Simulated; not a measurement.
`F[SiH](F)[SiH2]Cl` + `BN` → `BN[SiH2]Cl` + `F[SiH2]F` at 600 K and 1 bar (cleavage of the Si–Si bond).

Calculated with an electronic-structure code (gas phase, PBE0-D4/def2-TZVP geometries, no zero-point term in ΔE). CCSD(T)/CBS is the MP2 limit (def2-TZVPP, def2-QZVPP) plus CCSD(T) − MP2 in def2-TZVPP, frozen cores. This one scheme is used for every species. One conformer a species, not always the lowest.

```csv
species,CCSD(T)/CBS energy (Eh),H − E (kJ/mol),S (J/(mol·K))
`F[SiH](F)[SiH2]Cl`,-1239.50061,148.6,454.2
`BN`,-81.93499,155.9,270.2
`BN[SiH2]Cl`,-831.46864,204.6,403.0
`F[SiH2]F`,-489.99391,92.8,309.1
```

H − E and S are ideal-gas, rigid-rotor, harmonic terms from PBE0-D4/def2-TZVP, for one conformer and one mirror image of each species. 1 Eh = 2625.50 kJ/mol, R = 8.31446 J/(mol·K).

By hand: ΔE, ΔH, ΔS and ΔG.

ΔE = (-831.46864) + (-489.99391) − (-1239.50061) − (-81.93499) = -0.02695 Eh = -70.8 kJ/mol. Δ(H − E) = 204.6 + 92.8 − 148.6 − 155.9 = -7.1, so ΔH = -77.9 kJ/mol. ΔS = 403.0 + 309.1 − 454.2 − 270.2 = -12.3 J/(mol·K). ΔG = -77.9 − 600 × (-12.3)/1000 = -70.5 kJ/mol.

By hand: the equilibrium constant, and the temperature at which ΔG would vanish if ΔH and ΔS stayed fixed.

log₁₀ K = −ΔG/(RT ln 10) = 6.1. ΔG = 0 at ΔH/ΔS = 6333 K, far beyond where these terms or the molecules hold.

The number of gas molecules stays the same, so ΔS is small and ΔH decides. A doubt of 5 kJ/mol in ΔE shifts log₁₀ K by 0.4 here. Other conformers and mirror images would add mixing entropy, several J/(mol·K) or more a flexible species. Modes under 60 cm⁻¹, often nearly free rotors, make the harmonic entropy too high. These are equilibria of isolated gas molecules and say nothing of rates. Largest T1 diagnostic: 0.012 (customary marks: 0.02 for closed shells, 0.045 for open ones).

Wall times of runs on species here (5 to 9 atoms): PBE0-D4/def2-TZVPP single point (4 runs), 0.6 to 2.8 s each; PBE0-D4/def2-TZVP relaxation (4 runs), 2.6 to 20 s each; MP2/def2-QZVPP single point (2 runs), 10 to 14 s each; CCSD(T)/def2-QZVPP single point (2 runs), 11 to 18 s each; CCSD(T)/def2-TZVPP single point (4 runs), 1.7 to 98 s each; PBE0-D4/def2-TZVP vibrational analysis (4 runs), 4.1 to 93 s each. They ran on 2 to 4 threads of Arm Neoverse V1 or Arm Neoverse V2 (where recorded). Some hosts were shared with other jobs. The program was a development build.
